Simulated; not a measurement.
Consider the ligand exchange at a Ga–Br bond: `[F][Ga]([Cl])[Br]` + `CCO` → `CC[O][Ga]([F])[Cl]` + HBr.

Computed with an electronic-structure code on PBE0-D4/def2-TZVP structures; ΔE is electronic, products minus reactants. CBS: MP2 limit from def2 TZ/QZ plus the TZ coupled-cluster correction, frozen cores. DFT in def2-TZVPP. For Br, Ga outer-core shells are correlated without core-valence functions, which leaves a few kJ/mol of doubt a bond. Scalar relativity is left out up to krypton. One conformer a species, not always the lowest.

CCSD(T)/CBS gives +64.0 kJ/mol.

**Question.** Another level gave +70.1 kJ/mol. Which?
A. BLYP-D4/def2-TZVPP
B. r2SCANh/def2-TZVPP
C. HF/def2-TZVPP
D. CCSD/def2-TZVPP

**Answer.** B. r2SCANh 70.1, HF/def2-TZVPP 81.1, CCSD/def2-TZVPP 62.8, BLYP-D4 58.6 kJ/mol.

Largest T1 diagnostic among the species: 0.013.

From BLYP to BHLYP (50 % exact exchange), in def2-TZVPP and without D4, ΔE moves by +9.0 kJ/mol. The D4 term adds −5.0 kJ/mol with B3LYP and −3.0 kJ/mol with PBE0; it sums over pairs of atoms, weighted by their polarisabilities, and B3LYP, whose exchange is more repulsive, gets the larger term.

B3LYP here is the variant with VWN-RPA as its local correlation; programs differ in this.

CCSD(T)/CBS has its own doubt, a few kJ/mol and more with outer-core shells, so smaller differences from it don't rank the levels.

Wall times of runs on species here (2 to 11 atoms): BLYP-D4/def2-TZVPP single point (4 runs), 0.44 to 2.9 s each on 2 threads, plus one NVIDIA H100 GPU for one of the runs; PBE0-D4/def2-TZVP vibrational analysis (4 runs), 3.5 s to 2 min each on 2 threads, plus one NVIDIA H100 GPU for one of the runs. The processor was AMD EPYC 7R13 (where recorded). Some hosts and some GPUs were shared, and the program was a development build.
